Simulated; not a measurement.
Problem. Charge is removed step by step from the 6s1/2 level of neutral erbium, starting from [Xe] 4f12 6s2. Calculated with a radial shooting solver on a logarithmic mesh with Libxc functionals: Dirac Kohn-Sham, PBE, spin-unpolarised, spherical densities, finite nucleus; open shells fill j = l - 1/2 first; Fermi nuclear charge, rms radius 5.2516 fm. At the starting occupation the eigenvalue is -3.832 eV. Estimate the energy to remove one whole electron from this level, the eigenvalue at the end, and how far E(n) bends from a straight line.

Solution. Delta-SCF 6.384 eV; final eigenvalue -9.055 eV; the deviation from the straight line is -0.653 eV at 0.5 electron removed, the largest on the grid computed. Slater's transition state (half an electron removed) gives 6.355 eV. Integrating minus the eigenvalue over the occupation (Janak's theorem) gives 6.384 eV. The mean slope of the eigenvalue, de/dn, is 5.22 eV per electron. Ionisation energy of Er in the NIST Atomic Spectra Database: 6.108 eV (measured).

Beside tabulated values, note that spin-unpolarised runs miss the spin-polarisation part of the exchange energy of open shells.

Time and hardware: 11 timed runs behind this took 0.15 to 0.17 s of wall time each (median 0.16 s), on one thread (processor not recorded).
